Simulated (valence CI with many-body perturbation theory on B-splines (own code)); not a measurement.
**E1 line list for Cn²⁹⁺**

Level of theory: valence CI with perturbative core correlation (CI+MBPT): five valence electrons over a frozen Dirac-Fock core [Xe] 4f14 5d10, a basis of 7 s, 7 p, 7 d, 7 f, 4 g, 2 h functions for each j, with the one-electron correlation potential Σ1 (screened to all orders), the two-electron term Σ2, the three-electron term Σ3, Breit, model QED; selected single and double excitations, second order for the rest (own B-spline code, finite nucleus).

No measured spectrum was set against this ion. As an estimate, large intervals hold to a few tenths of a per cent, small ones and those within an open d or f shell to about a per cent. Core correlation moves these levels by up to 29000 cm⁻¹, and in measured spectra 5 to 20 % of such shifts remained as error; rates that hang on mixing are uncertain with them. Among the levels kept, up to 390 cm⁻¹ of a level comes from second order outside the variational space, and about a tenth of that is noise between levels of different J, which matters for small intervals. The start configuration was taken from a lighter ion of the sequence.

Lines 51 to 100 of 144 in falling wavelength, among levels below 15.548 eV, chosen from the strongest by gf and those to the six lowest levels. Wavelengths and rates use the calculated energies. Electric multipoles are in the length gauge, E1 and E2 with the static RPA response of the core. Weak lines are less certain than strong ones. Lines between different terms over intervals too small for the method are left out, as are lines whose strength nearly cancels. Where a level lies close to another of its J and parity, the split of strength between their lines is uncertain. The highest levels of a list are the least certain.

Levels are named by their leading jj configuration (3d3/2^4 stands for four electrons in 3d with j = 3/2), which in mixed levels can hold well under half, so a name can repeat and another be missing. Letters in brackets count levels of one name in rising energy.

| λ vac (Å) | Upper | Lower | A (s⁻¹) | S (a.u.) with core polarisation | S without |
| --- | --- | --- | --- | --- | --- |
| 4288 | (5f5/2^4 5f7/2) J=3/2 [b] | (5f5/2^4 6s) J=1/2 | 1.24e+02 | 1.94e-05 | 2.71e-05 |
| 4170 | (5f5/2^4 5f7/2) J=7/2 [a] | (5f5/2^4 6s) J=9/2 | 3.86e+01 | 1.10e-05 | 1.59e-05 |
| 4155 | (5f5/2^3 5f7/2^2) J=9/2 | (5f5/2^3 5f7/2 6s) J=9/2 [b] | 4.38e+02 | 1.55e-04 | 2.29e-04 |
| 4113 | (5f5/2^3 5f7/2 6s) J=13/2 [b] | (5f5/2^4 5f7/2) J=13/2 | 5.86e+02 | 2.82e-04 | 4.10e-04 |
| 3910 | (5f5/2^3 5f7/2 6s) J=11/2 [b] | (5f5/2^4 5f7/2) J=9/2 [a] | 7.55e+01 | 2.67e-05 | 3.95e-05 |
| 3844 | (5f5/2^3 5f7/2 6s) J=9/2 [b] | (5f5/2^3 6s^2) J=9/2 | 7.88e+01 | 2.21e-05 | 3.22e-05 |
| 3836 | (5f5/2^3 5f7/2 6s) J=9/2 [c] | (5f5/2^4 5f7/2) J=9/2 [b] | 1.31e+03 | 3.65e-04 | 5.35e-04 |
| 3774 | (5f5/2^3 5f7/2 6s) J=15/2 [b] | (5f5/2^4 5f7/2) J=13/2 | 4.28e+02 | 1.82e-04 | 2.61e-04 |
| 3749 | (5f5/2^3 5f7/2^2) J=11/2 | (5f5/2^3 5f7/2 6s) J=11/2 [b] | 2.02e+02 | 6.30e-05 | 9.26e-05 |
| 3654 | (5f5/2^4 5f7/2) J=1/2 | (5f5/2^4 6s) J=3/2 | 1.56e+02 | 7.53e-06 | 1.14e-05 |
| 3634 | (5f5/2^3 5f7/2 6s) J=13/2 [b] | (5f5/2^4 5f7/2) J=11/2 [a] | 1.13e+02 | 3.74e-05 | 5.22e-05 |
| 3493 | (5f5/2^3 5f7/2 6s) J=9/2 [d] | (5f5/2^4 5f7/2) J=9/2 [b] | 8.26e+02 | 1.74e-04 | 2.55e-04 |
| 3465 | (5f5/2^3 5f7/2 6s) J=5/2 [d] | (5f5/2^4 5f7/2) J=7/2 [b] | 5.28e+02 | 6.50e-05 | 9.55e-05 |
| 3444 | (5f5/2^3 5f7/2 6s) J=17/2 | (5f5/2^4 5f7/2) J=15/2 | 2.76e+01 | 1.00e-05 | 1.38e-05 |
| 3371 | (5f5/2^4 5f7/2) J=11/2 [b] | (5f5/2^3 5f7/2 6s) J=9/2 [a] | 2.20e+02 | 4.99e-05 | 7.14e-05 |
| 3362 | (5f5/2^3 5f7/2 6s) J=5/2 [a] | (5f5/2^4 5f7/2) J=3/2 [a] | 1.43e+02 | 1.61e-05 | 2.21e-05 |
| 3348 | (5f5/2^3 5f7/2 6s) J=3/2 [a] | (5f5/2^4 5f7/2) J=5/2 [a] | 2.44e+02 | 1.81e-05 | 2.67e-05 |
| 3237 | (5f5/2^3 5f7/2^2) J=11/2 | (5f5/2^3 5f7/2 6s) J=9/2 [b] | 3.26e+02 | 6.55e-05 | 9.45e-05 |
| 3171 | (5f5/2^4 5f7/2) J=11/2 [b] | (5f5/2^3 5f7/2 6s) J=11/2 [a] | 2.81e+02 | 5.30e-05 | 7.84e-05 |
| 3135 | (5f5/2^3 5f7/2 6s) J=7/2 [a] | (5f5/2^4 5f7/2) J=7/2 [a] | 2.95e+02 | 3.59e-05 | 5.40e-05 |
| 3088 | (5f5/2^3 5f7/2 6s) J=13/2 [b] | (5f5/2^4 5f7/2) J=15/2 | 1.35e+03 | 2.75e-04 | 4.08e-04 |
| 2893 | (5f5/2^3 5f7/2 6s) J=15/2 [b] | (5f5/2^4 5f7/2) J=15/2 | 1.69e+02 | 3.24e-05 | 4.51e-05 |
| 2890 | (5f5/2^3 5f7/2^2) J=9/2 | (5f5/2^3 5f7/2 6s) J=7/2 [a] | 1.36e+02 | 1.61e-05 | 2.39e-05 |
| 2774 | (5f5/2^3 5f7/2 6s) J=9/2 [c] | (5f5/2^4 5f7/2) J=7/2 [b] | 1.56e+02 | 1.64e-05 | 2.54e-05 |
| 2753 | (5f5/2^3 5f7/2^2) J=15/2 | (5f5/2^3 5f7/2 6s) J=13/2 [a] | 5.26e+02 | 8.67e-05 | 1.28e-04 |
| 2661 | (5f5/2^4 5f7/2) J=7/2 [a] | (5f5/2^4 6s) J=7/2 | 1.04e+02 | 7.76e-06 | 1.15e-05 |
| 2628 | (5f5/2^4 6s) J=3/2 | (5f5/2^5) J=5/2 | 7.94e+03 | 2.84e-04 | 4.21e-04 |
| 2623 | (5f5/2^3 5f7/2 6s) J=5/2 [a] | (5f5/2^4 5f7/2) J=7/2 [a] | 2.67e+03 | 1.43e-04 | 2.08e-04 |
| 2590 | (5f5/2^3 5f7/2 6s) J=9/2 [d] | (5f5/2^4 5f7/2) J=7/2 [b] | 1.15e+03 | 9.82e-05 | 1.45e-04 |
| 2556 | (5f5/2^4 5f7/2) J=7/2 [b] | (5f5/2^4 6s) J=5/2 | 1.00e+00 | 6.60e-08 | 2.81e-08 |
| 2475 | (5f5/2^3 6s^2) J=9/2 | (5f5/2^4 6s) J=9/2 | 4.22e+02 | 3.16e-05 | 4.67e-05 |
| 2469 | (5f5/2^3 5f7/2 6s) J=3/2 [b] | (5f5/2^4 5f7/2) J=1/2 | 5.34e+03 | 1.59e-04 | 2.34e-04 |
| 2442 | (5f5/2^3 5f7/2 6s) J=5/2 [b] | (5f5/2^4 5f7/2) J=5/2 [a] | 1.11e+03 | 4.80e-05 | 6.97e-05 |
| 2434 | (5f5/2^3 5f7/2 6s) J=11/2 [c] | (5f5/2^4 5f7/2) J=9/2 [a] | 4.21e+03 | 3.60e-04 | 5.25e-04 |
| 2357 | (5f5/2^3 5f7/2 6s) J=9/2 [b] | (5f5/2^4 5f7/2) J=7/2 [a] | 5.33e+02 | 3.44e-05 | 5.03e-05 |
| 2334 | (5f5/2^4 5f7/2) J=5/2 [a] | (5f5/2^4 6s) J=7/2 | 1.05e+01 | 3.95e-07 | 4.52e-07 |
| 2331 | (5f5/2^4 6s) J=5/2 | (5f5/2^5) J=5/2 | 6.25e+03 | 2.34e-04 | 3.40e-04 |
| 2275 | (5f5/2^3 5f7/2^2) J=9/2 | (5f5/2^3 5f7/2 6s) J=9/2 [a] | 1.05e+03 | 6.08e-05 | 8.95e-05 |
| 2274 | (5f5/2^3 5f7/2 6s) J=7/2 [b] | (5f5/2^4 5f7/2) J=7/2 [a] | 3.47e+03 | 1.61e-04 | 2.34e-04 |
| 2219 | (5f5/2^4 5f7/2) J=9/2 [a] | (5f5/2^4 6s) J=9/2 | 9.72e+02 | 5.24e-05 | 7.73e-05 |
| 2164 | (5f5/2^3 5f7/2 6s) J=5/2 [b] | (5f5/2^4 5f7/2) J=7/2 [a] | 2.48e+02 | 7.44e-06 | 1.12e-05 |
| 2151 | (5f5/2^3 5f7/2 6s) J=9/2 [c] | (5f5/2^4 5f7/2) J=9/2 [a] | 5.70e+03 | 2.80e-04 | 4.13e-04 |
| 2126 | (5f5/2^3 5f7/2 6s) J=3/2 [b] | (5f5/2^4 5f7/2) J=3/2 [a] | 3.00e+03 | 5.70e-05 | 8.50e-05 |
| 2039 | (5f5/2^3 5f7/2 6s) J=9/2 [d] | (5f5/2^4 5f7/2) J=9/2 [a] | 4.75e+02 | 1.99e-05 | 2.92e-05 |
| 2015 | (5f5/2^3 5f7/2 6s) J=7/2 [c] | (5f5/2^4 5f7/2) J=5/2 [a] | 2.97e+03 | 9.59e-05 | 1.38e-04 |
| 1994 | (5f5/2^3 5f7/2 6s) J=3/2 [b] | (5f5/2^4 5f7/2) J=5/2 [a] | 1.06e+03 | 1.65e-05 | 2.37e-05 |
| 1991 | (5f5/2^3 6s^2) J=3/2 | (5f5/2^4 6s) J=5/2 | 3.53e+04 | 5.50e-04 | 8.13e-04 |
| 1978 | (5f5/2^4 5f7/2) J=11/2 [a] | (5f5/2^4 6s) J=9/2 | 2.10e+02 | 9.63e-06 | 1.29e-05 |
| 1969 | (5f5/2^3 5f7/2^2) J=11/2 | (5f5/2^3 5f7/2 6s) J=9/2 [a] | 6.97e+02 | 3.15e-05 | 4.67e-05 |
| 1955 | (5f5/2^3 5f7/2 6s) J=9/2 [c] | (5f5/2^3 6s^2) J=9/2 | 1.71e+03 | 6.30e-05 | 9.53e-05 |

Time and hardware: the run behind this took 28 min on one thread of Arm Neoverse V1. The host was shared, so the time is rough.
